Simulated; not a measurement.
`CNCC=S` and `S=C[CH2][GeH3]` differ in one atom or group.

PBE0-D4/def2-TZVP geometries, multiplicity 1. Each molecule was computed in one conformer, which needn't be the lowest.

Scalar relativity is left out up to krypton.

```tsv
property	`CNCC=S`
HOMO energy (PBE/def2-TZVPP) / eV	-5.20
HOMO energy (ωB97M-V/def2-TZVPP) / eV	-8.67
LUMO energy (PBE0/def2-TZVPP) / eV	-2.14
HOMO–LUMO gap (ωB97M-V/def2-TZVPP) / eV	8.70
size of the dipole moment (ωB97M-V/def2-TZVPP) / D	2.68
HOMO energy (B3LYP/def2-TZVPP) / eV	-6.21
```

(1) Give the same properties after the change, and the shifts. (Best estimate.)

Results:

(1) The program gave:
```
                                          property  `S=C[CH2][GeH3]`  shift
                 HOMO energy (PBE/def2-TZVPP) / eV             -5.16   0.04
             HOMO energy (ωB97M-V/def2-TZVPP) / eV             -8.61   0.06
                LUMO energy (PBE0/def2-TZVPP) / eV             -2.09   0.05
           HOMO–LUMO gap (ωB97M-V/def2-TZVPP) / eV              8.62  -0.08
size of the dipole moment (ωB97M-V/def2-TZVPP) / D              2.68   0.00
               HOMO energy (B3LYP/def2-TZVPP) / eV             -6.15   0.06
```

Dipoles are sizes alone; their direction can turn.

B3LYP here is the variant with VWN-RPA as its local correlation; programs differ in this.

Positive LUMOs are unbound, so they and the gaps depend on the basis.

Wall-clock times of runs on species here (10 to 12 atoms): PBE0-D4/def2-TZVPP single point (2 runs), 2.2 to 5.5 s each; B97M-V/def2-TZVPP single point, 5.5 s; PBE0-D4/def2-TZVP relaxation (2 runs), 24 to 41 s each; PBE0-D4/def2-TZVP vibrational analysis, 2 min. They ran on 4 threads of Arm Neoverse N1 or Intel Xeon Platinum 8488C (where recorded). Some hosts were shared with other jobs. The program was a development build.
